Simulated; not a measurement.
Correlation energies from several functionals, in hartree. Species: Al11+ [He]; Se+ [Ar] 3d10 4s2 4p3; Au [Xe] 4f14 5d10 6s1; Xe [Xe]. Calculated with a radial shooting solver on a logarithmic mesh with Libxc functionals: non-relativistic Kohn-Sham, PBE, spin-polarised, spherical densities, point nucleus. Every spin shell is full or empty, so the densities are truly spherical. Functionals are evaluated on that one density, not self-consistently.

functional      Al11+      Se+       Au       Xe
PW92         -0.21706  -2.9851  -8.2048  -5.1784
VWN5         -0.21803  -2.9995  -8.2384  -5.2004
PZ           -0.21724  -2.9793  -8.2108  -5.1791
Wigner       -0.11015  -1.6819  -4.2593  -2.8816
Chachiyo     -0.21480  -2.9397  -8.1138  -5.1111
PBE         -0.047953  -1.5860  -4.8333  -2.9169
LYP         -0.050235  -1.5824  -4.2840  -2.7456
P86          -0.10245  -1.8037  -5.4294  -3.3082
AM05         -0.18918  -2.7579  -7.7298  -4.8290
OP (B88)    -0.078505  -1.5218  -4.1983  -2.6664
SCAN        -0.044463  -1.5934  -4.8744  -2.9061
B95         -0.079652  -1.9034  -5.9813  -3.5543
Tao-Mo      -0.033335  -1.5143  -4.7245  -2.8186

Timing: 4 timed runs behind this took 0.11 to 0.44 s of wall time each, on one thread (processor not recorded).
